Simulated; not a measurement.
The numbers below are computed, except where a source is named.
Q: Neutral copernicium, [Rn] 5f14 6d10 7s2. Code: a radial shooting solver on a logarithmic mesh with Libxc functionals. Model: non-relativistic Kohn-Sham, PBE, spin-polarised, spherical densities, point nucleus. Every spin shell is full or empty, so the densities are truly spherical. Functionals are evaluated on that one density, not self-consistently. Rank these exchange functionals by their error against the exact value of the orbitals, and give that value: LDA, revPBE, RPBE, PW86, SOGGA, B86b, G96, APBE, TPSS, SCAN, r2SCAN, MS2, Tao-Mo, TASK.

A: Exact: -595.266 hartree. From best to worst, with 100 (|E| - |E exact|)/|E exact| (equal figures are ties): B86b -0.06, SCAN -0.06, APBE +0.15, RPBE -0.26, r2SCAN -0.27, revPBE -0.29, G96 +0.45, PW86 -0.52, TPSS -0.52, MS2 -0.71, Tao-Mo -0.84, SOGGA -1.60, TASK -1.62, LDA -3.28.

Cost: the run behind this took 0.37 s (wall time) on one thread (processor not recorded).
